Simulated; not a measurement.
The gradient vanishes at this geometry of CH7FSi2.

```xyz
11

F     -1.5403    -1.6770     0.2336
C     -1.5839    -0.3342     0.6522
Si    -0.3645     0.7126    -0.3766
Si     1.8097    -0.1815    -0.3098
H     -1.3370    -0.3098     1.7173
H     -2.6134     0.0153     0.5356
H     -0.3794     2.0821     0.2037
H     -0.8521     0.7936    -1.7763
H      1.8605    -1.5044    -0.9762
H      2.2534    -0.3347     1.0986
H      2.7472     0.7380    -1.0020
```
Charge 0, spin multiplicity 1.

**Question.** Is this stationary point a minimum or a saddle point for B3LYP (VWN5)/def2-TZVP, restricted? Give the evidence from the Hessian.

**Answer.** Minimum. Modes (cm⁻¹): 60, 96, 132, 260, 370, 410, 495, 555, 642, 684, 785, 850, 905, 937, 950, 954, 1008, 1237, 1314, 1471, 2197, 2212, 2213, 2221, 2232, 3027, 3074. Another start of this set ends 57.4 kcal/mol lower at this level (F[SiH2]C[SiH3]; C1).
